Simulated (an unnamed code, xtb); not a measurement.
One start relaxed at several levels (xtb for GFN2-xTB, else the unnamed code in def2-TZVP; correlated levels with the program's default frozen cores; the unnamed code runs restricted): Cl2H4Si2 (intended: SMILES Cl[SiH2][SiH2]Cl), torsions set: Cl1-Si2-Si3-Cl4 = 180 deg.

```xyz
8

Cl    -1.6560     0.9651    -1.8716
Si     0.0825     0.8574    -0.7103
Si    -0.0821    -0.8579     0.7096
Cl     1.6564    -0.9657     1.8709
H      0.2435     2.1058     0.0497
H      1.2474     0.6587    -1.5853
H     -1.2458    -0.6562     1.5854
H     -0.2458    -2.1072    -0.0485
```
Charge 0, spin multiplicity 1.

MP2 started from a stationary point reached with PBE0/def2-TZVP. Bonds are judged by distance (1.2 times the sum of covalent radii, 1.32 for bridging hydrogen, 1.5 where pieces are held stiffly; atoms across a flat four-ring of two O, N, S or halogen bridges, and doubly bridged s-block atoms, are not joined).

| level | first stationary point | lowering from it (kcal/mol) | final structure | point group | Cl–Si bonds (Å) | Si–Si bonds (Å) | Si–H bonds (Å) | lowest mode (cm⁻¹) | rough cost (core-s, shared machine) |
|---|---|---|---|---|---|---|---|---|---|
| GFN2-xTB | minimum | 0.0 | same bonds | C2h | 2.024 | 2.318 | 1.465 | 29 | - |
| PBE | minimum | 0.0 | same bonds | C2h | 2.079 | 2.351 | 1.494 | 40 | 90 |
| PBE0 | minimum | 0.0 | same bonds | C2h | 2.063 | 2.341 | 1.483 | 40 | 200 |
| MP2 | minimum | 0.0 | same bonds | C2h | 2.066 | 2.343 | 1.476 | 42 | 400 (from a pre-relaxed start) |
